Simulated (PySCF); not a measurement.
# C₆ coefficients of unlike pairs at PBEsol

Calculated with PySCF 2.14 from the dipole response of each species, C₆(A,B) = (3/π) ∫ α_A(iu) α_B(iu) du, in atomic units, from isotropic polarisabilities. For ions this is the dispersion term alone; charge-induced terms of lower order in 1/R come first.

| species | configuration | basis | relativity | α (bohr³) | C₆ (like pair) |
| --- | --- | --- | --- | --- | --- |
| B⁺ | [He] 2s2 (1S) | x2c-TZVPPall with one added diffuse shell each of s, p, d type (6s4p3d1f) | spin-free X2C | 10.70 | 29.14 |
| Ra⁺ | [Rn] 7s1 (2S) | aug-cc-pVDZ-X2C (9s8p6d1f) | spin-free X2C | 114.5 | 1320 |
| Tc⁺ | [Kr] 4d5 5s1 (7S) | def2-QZVPPD with the def2 core potential (28 electrons) (7s5p4d4f2g) | core potential | 32.78 | 244.1 |
| Ne | [Ne] (1S) | aug-cc-pV5Z (7s6p5d4f3g2h) | none | 2.984 | 7.319 |

Q: Estimate C₆ for Ra⁺ with B⁺.

A: The integral gives 183.6. The combination rule 2 C_A C_B / (C_A α_B/α_A + C_B α_A/α_B) gives 176.8 and the geometric mean 196.1.

No spin-orbit coupling is included.

The other pairs:

| pair | C₆ |
| --- | --- |
| Tc⁺, B⁺ | 83.77 |
| Ne, B⁺ | 12.42 |
| Tc⁺, Ra⁺ | 534.6 |
| Ne, Tc⁺ | 37.51 |
| Ne, Ra⁺ | 70.18 |
